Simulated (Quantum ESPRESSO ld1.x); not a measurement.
Po8+, configuration [Xe] 4f14 5d8 (the NIST ground configuration).

Calculated with ld1.x of Quantum ESPRESSO 7.5: Dirac Kohn-Sham, BLYP, spin-unpolarised, spherical densities, point nucleus; open shells are shared between the two j in proportion to 2j + 1.

Energy parts (eV):
total: -604965
kinetic: 711186
electron-nucleus: -1528198
Hartree: 223051
exchange-correlation: -11004

Orbitals (lengths in bohr, moments of r in powers of bohr; r(max) is where P^2 peaks):
| orbital | occ. | eigenvalue (eV) | <1/r> | <r> | r(max) |
|---|---|---|---|---|---|
| 1s1/2 | 2 | -93238.8 | 105.4 | 0.01553 | 0.0094 |
| 2s1/2 | 2 | -16906.5 | 26.16 | 0.06464 | 0.055 |
| 2p1/2 | 2 | -16253.4 | 26.09 | 0.05290 | 0.041 |
| 2p3/2 | 4 | -13795.6 | 20.52 | 0.06208 | 0.048 |
| 3s1/2 | 2 | -4188.83 | 9.581 | 0.1681 | 0.157 |
| 3p1/2 | 2 | -3893.95 | 9.485 | 0.1587 | 0.146 |
| 3p3/2 | 4 | -3341.68 | 8.026 | 0.1754 | 0.162 |
| 3d3/2 | 4 | -2861.15 | 7.928 | 0.1521 | 0.125 |
| 3d5/2 | 6 | -2744.55 | 7.609 | 0.1571 | 0.129 |
| 4s1/2 | 2 | -1060.95 | 4.079 | 0.3697 | 0.351 |
| 4p1/2 | 2 | -932.231 | 3.968 | 0.3702 | 0.348 |
| 4p3/2 | 4 | -795.074 | 3.464 | 0.4051 | 0.380 |
| 4d3/2 | 4 | -586.377 | 3.271 | 0.4076 | 0.368 |
| 4d5/2 | 6 | -560.775 | 3.160 | 0.4186 | 0.380 |
| 4f5/2 | 6 | -289.235 | 2.842 | 0.4248 | 0.332 |
| 4f7/2 | 8 | -283.228 | 2.799 | 0.4308 | 0.337 |
| 5s1/2 | 2 | -282.157 | 1.738 | 0.8020 | 0.751 |
| 5p1/2 | 2 | -236.250 | 1.625 | 0.8465 | 0.781 |
| 5p3/2 | 4 | -207.915 | 1.448 | 0.9258 | 0.853 |
| 5d3/2 | 3.2 | -141.269 | 1.222 | 1.073 | 0.954 |
| 5d5/2 | 4.8 | -137.231 | 1.186 | 1.101 | 0.985 |

The highest occupied level is 5d5/2 at -137.23 eV. Summed over all electrons, <r^2> = 24.64 bohr^2, which gives a Langevin (diamagnetic) susceptibility term of -19.5 x 10^-6 cm^3/mol. The density falls to 0.001 e/bohr^3 at r = 2.53 bohr.

Timing: the calculation behind this took 1.2 s (wall time) on one thread (processor not recorded).
